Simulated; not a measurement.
Reaction (formal exchange of groups at the Al–N bond): `[CH3][Al]([Cl])[N]=C=O` + `BO` → `[CH3][Al]([Cl])[BH]O` + `N=C=O`

Gas-phase electronic energies from the program, PBE0-D4/def2-TZVP geometries. CCSD(T)/CBS is the MP2 limit (def2-TZVPP, def2-QZVPP) plus CCSD(T) − MP2 in def2-TZVPP, frozen cores. This one scheme is used for every species. DFT in def2-TZVPP. B3LYP here is the variant with VWN-RPA as its local correlation; programs differ in this. One conformer a species, not always the lowest.

```tsv
level	ΔE (kJ/mol)	difference from CCSD(T)/CBS
PBE-D4	164.3	-21.3
r2SCAN-D4	185.5	-0.1
PBE0-D4	174.6	-11.0
B3LYP-D4	186.1	0.5
ωB97X-V	182.9	-2.7
ωB97M-V	186.4	0.8
B2PLYP	190.6	5.0
PBE	163.5	-22.1
PBE0	173.9	-11.7
MP2/def2-TZVPP	197.6	12.0
SCS-MP2/def2-TZVPP	196.6	11.0
CCSD(T)/def2-TZVPP	186.7	1.1
HF/def2-QZVPP	209.7	24.1
MP2/def2-QZVPP	197.1	11.5
SCS-MP2/def2-QZVPP	196.1	10.5
HF/CBS(def2)	209.8	24.2
CCSD(T)/CBS	185.6	0
```

Largest T1 diagnostic among the species: 0.018.

In def2-TZVPP, CCSD(T) changes the Hartree–Fock value by −22.7 kJ/mol (the triples alone add −3.1 kJ/mol) and MP2 changes it by −11.8 kJ/mol. From PBE to PBE0 (25 % exact exchange), in def2-TZVPP and without D4, ΔE moves by +10.4 kJ/mol.

CCSD(T)/CBS has its own doubt, a few kJ/mol and more with outer-core shells, so smaller differences from it don't rank the levels.

Wall times of runs on species here (4 to 10 atoms): PBE-D4/def2-TZVPP single point (4 runs), 0.75 to 2.6 s each; B97M-V/def2-TZVPP single point (3 runs), 2.5 to 9 s each; PBE0-D4/def2-TZVP vibrational analysis (3 runs), 13 s to 2.5 min each; CCSD(T)/def2-TZVPP single point (4 runs), 2.5 s to 2.7 min each. They ran on 2 to 4 threads of Arm Neoverse V1 (where recorded). Some hosts were shared, and the program was a development build.
